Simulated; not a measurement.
Z-matrix (Å, degrees):
```
Si
C 1 1.825
O 1 1.657 2 112.1
H 1 1.498 2 110.1 3 121.7
H 1 1.498 2 110.1 3 -121.8
In 2 2.265 1 115.1 3 -179.6
H 2 1.097 1 111.0 3 -59.7
H 2 1.097 1 111.0 3 60.4
H 3 0.959 1 116.8 2 -180.0
```

The species carries charge 0 and has multiplicity 1. In: def2 effective core potential. The bonds changed during the relaxation, so this is another structure than the one it started from.

List the ωB97M-V/def2-TZVPP orbital energies in eV. (An estimate is asked.)

The program gave: Occupied: -1806.71, -525.62, -280.27, -147.69, -130.80, -101.83, -101.81, -101.78, -87.16, -87.16, -86.84, -30.35, -23.63, -23.63, -23.48, -23.36, -23.36, -21.18, -17.47, -15.34, -13.74, -12.61, -12.36, -12.11, -10.87, -10.41, -7.75. Lowest empty: -0.22, -0.18, 1.45, 2.24, 2.87, 2.97, 3.20, 3.82.

Wall times of runs on this molecule (9 atoms): B97M-V/def2-TZVPP single point, 8 s; wB97M-V/def2-TZVPP single point, 10 s. They ran on 4 threads (processor not recorded). The program was a development build.
